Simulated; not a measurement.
Input:

```yaml
crystal:
  periodic: [false, false, false]
  atoms:
    - { symbol: B, position_ang: [0.077757, 0.639357, -0.212904] }
    - { symbol: O, position_ang: [-0.226273, -0.34828, 2.181876] }
    - { symbol: H, position_ang: [-1.026352, -0.823532, 2.350548] }
    - { symbol: F, position_ang: [1.218699, 0.066322, -0.464871] }
    - { symbol: F, position_ang: [-1.030549, 0.083144, -0.619603] }
    - { symbol: S, position_ang: [-0.008233, 2.350157, 0.52513] }
    - { symbol: H, position_ang: [1.302792, 2.48258, 0.735861] }
    - { symbol: H, position_ang: [-0.415541, 0.578552, 2.394663] }
basis:
  gaussian: { orbitals: def2-SVP }
hamiltonian:
  xc: hf
relax:
  f_tol: 0.03
  max_steps: 50
```

Command:

```bash
$ dft run input.yaml --threads 1 --pin off --max-ram 2048MiB --backend cpu --events-out ev --progress --plain --runs-dir out
```

Hardware: 1 thread of Arm Neoverse V2 (shared host).

Q: Roughly how long does this run take, and how much memory?

A: 21 s, with a peak of 0.16 GiB, for 12 ionic steps.
